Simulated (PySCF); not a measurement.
## Electron correlation in Rn²⁺ (radon, charge +2)

[Xe] 4f14 5d10 6s2 6p4, high-spin 3P determinant. All numbers are calculated (PySCF 2.14, scalar relativity through the core potential, in aug-cc-pwCVTZ-PP with ECP60MDF (8s7p6d4f1g, 96 functions)). Frozen: 5s2 5p6 5d10; 6 electrons correlated.

MP2 pair energies summed by pair of shells (mhartree):

```json
{"pair": "6p-6p", "energy": "-38.76", "share (%)": "46.4"}
{"pair": "6s-6p", "energy": "-38.07", "share (%)": "45.5"}
{"pair": "6s-6s", "energy": "-6.79", "share (%)": "8.1"}
```

Total MP2 correlation energy: -83.62 mhartree.

Same-spin part -18.29 and opposite-spin part -65.33 mhartree; SCS-MP2 scales them by 1/3 and 6/5 to -84.49 mhartree.

Spin-orbit coupling is strong in this species, so the high-spin LS determinant is a model state.
